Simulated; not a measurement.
Values are calculated unless marked as measured or tabulated.
All-electron atom: Dy+ in [Kr] 4d10 4f10.5 5s1.5 5p6 6s1 (fractional occupations, a model configuration).

Code: a radial shooting solver on a logarithmic mesh with Libxc functionals. Model: Dirac Kohn-Sham, LDA (Slater exchange, Perdew-Zunger correlation), spin-unpolarised, spherical densities, finite nucleus; open shells fill j = l - 1/2 first; Fermi nuclear charge, rms radius 5.2218 fm.

Energy parts (hartree):
| part | energy |
|---|---|
| total | -12158.1958 |
| kinetic | 13330.5151 |
| electron-nucleus | -29972.3707 |
| Hartree | 4740.0256 |
| exchange-correlation | -256.3658 |

Orbitals (lengths in bohr, moments of r in powers of bohr):
| orbital | occ. | eigenvalue (hartree) | <r^2> |
|---|---|---|---|
| 1s1/2 | 2 | -1967.822 | 0.0006103 |
| 2s1/2 | 2 | -327.7296 | 0.009473 |
| 2p1/2 | 2 | -311.8581 | 0.006850 |
| 2p3/2 | 4 | -282.4838 | 0.008076 |
| 3s1/2 | 2 | -73.05911 | 0.06290 |
| 3p1/2 | 2 | -66.11060 | 0.05835 |
| 3p3/2 | 4 | -60.01236 | 0.06531 |
| 3d3/2 | 4 | -48.01112 | 0.05174 |
| 3d5/2 | 6 | -46.67788 | 0.05368 |
| 4s1/2 | 2 | -14.58013 | 0.3181 |
| 4p1/2 | 2 | -11.83955 | 0.3335 |
| 4p3/2 | 4 | -10.47282 | 0.3726 |
| 4d3/2 | 4 | -5.94959 | 0.4254 |
| 4d5/2 | 6 | -5.70260 | 0.4410 |
| 4f5/2 | 6 | -0.34809 | 1.088 |
| 4f7/2 | 4.5 | -0.31657 | 1.158 |
| 5s1/2 | 1.5 | -2.03893 | 1.917 |
| 5p1/2 | 2 | -1.30132 | 2.475 |
| 5p3/2 | 4 | -1.12807 | 2.854 |
| 6s1/2 | 1 | -0.33652 | 15.09 |

The highest occupied level is 4f7/2 at -8.614 eV. The density falls to 0.001 e/bohr^3 at r = 4.43 bohr.

Run time: the calculation behind this took 0.22 s on one thread (processor not recorded).
